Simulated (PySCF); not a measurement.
Can point charges reproduce the dipole moment of Cu(THT)I (`[I][Cu]<-[S]1CCCC1`)?

Coordinates (PBE0-D3(BJ)/def2-SVP, Å) and charges (e) from the PBE0/pcSseg-1 (pcSseg-2 on Cu, def2-TZVP on I) density (PySCF):

| atom | x | y | z | Mulliken | ESP-fitted |
| --- | --- | --- | --- | --- | --- |
| Cu1 | -1.413 | -0.851 | -2.007 | +0.2378 | +0.1828 |
| S2 | -1.447 | -0.758 | 0.212 | -0.0250 | -0.1032 |
| C3 | -0.995 | 1.027 | 0.420 | -0.2807 | +0.0474 |
| C4 | 0.470 | 1.049 | 0.846 | -0.2267 | -0.1791 |
| C5 | 1.157 | -0.148 | 0.202 | -0.2460 | +0.0570 |
| C6 | 0.273 | -1.346 | 0.501 | -0.2853 | -0.1555 |
| H7 | -1.671 | 1.466 | 1.166 | +0.1746 | +0.0616 |
| H8 | -1.156 | 1.530 | -0.543 | +0.1881 | +0.0716 |
| H9 | 0.938 | 2.003 | 0.559 | +0.1551 | +0.0828 |
| H10 | 0.539 | 0.967 | 1.943 | +0.1352 | +0.0823 |
| H11 | 1.231 | -0.009 | -0.890 | +0.1621 | +0.0045 |
| H12 | 2.176 | -0.302 | 0.591 | +0.1518 | +0.0450 |
| H13 | 0.457 | -2.212 | -0.149 | +0.1892 | +0.1223 |
| H14 | 0.347 | -1.665 | 1.551 | +0.1676 | +0.1129 |
| I15 | -0.940 | -0.827 | -4.357 | -0.4979 | -0.4324 |

Compute μ = Σ q r for each scheme (1 e·Å = 4.803 D) and compare with the dipole of the full density.

The full density gives (1.74, 1.56, 8.02) D, 8.35 D in size; dipole vectors point from the negative to the positive end.

```csv
scheme,μx,μy,μz,size (D),share of the full size (%),angle to the full dipole (°)
Mulliken,1.74,1.74,8.71,9.05,108,1
ESP-fitted,1.56,1.51,8.24,8.52,102,2
```

Which set comes closest?

Length of the difference vector: ESP-fitted 0.29 D, Mulliken 0.71 D. Closest: ESP-fitted. The schemes that divide the density aren't constrained to reproduce the dipole.

With the origin at the mean of the coordinates, (-0.002, -0.005, 0.003) Å, which are the largest single terms, by size, of the ESP-fitted dipole along the direction of the full one?

I15 +9.42, Cu1 -2.09, C4 -0.95, H10 +0.85, H14 +0.68 D; all 15 atoms together +8.52 D. The single terms depend on the origin, their sum doesn't.

Give the size of the full dipole in other units.

8.35 D = 3.286 au = 1.739 e·Å = 27.86 × 10⁻³⁰ C·m.

Geometry: PBE0-D3(BJ)/def2-SVP; no solvent, vibrations or thermal averaging. Atoms past krypton carry effective core potentials; spin–orbit coupling is left out.

These values come from a run that also computed NMR shieldings. The run took 83 s wall (grids of density and orbitals included) on an Intel Xeon Platinum 8488C with one thread, shared host, and the process peaked at 1.4 GiB of memory.
